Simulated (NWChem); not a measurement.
```json
[
 {"": "A", "SMILES": "[NH2][Cr](=[O])(=[S])[Cl]", "formula": "CrNH2SOCl", "geometry optimised at": "PBE0/def2-SVP"},
 {"": "B", "SMILES": "N[SiH2]O", "formula": "SiNH5O", "geometry optimised at": "PBE0/def2-SVP"},
 {"": "C", "SMILES": "N[SiH](O)F", "formula": "SiNH4OF", "geometry optimised at": "PBE0/def2-SVP"},
 {"": "D", "SMILES": "C(#C)B(CF)N", "formula": "C3H5BFN", "geometry optimised at": "PBE0/def2-SVP"}
]
```

Q: Rank by dipole moment, lowest first, as NWChem gives it at TPSS/def2-SVP. Flexible species stand in one conformer each, which need not be the lowest.

A: B (0.55 D), C (0.88 D), D (1.51 D), A (3.78 D)
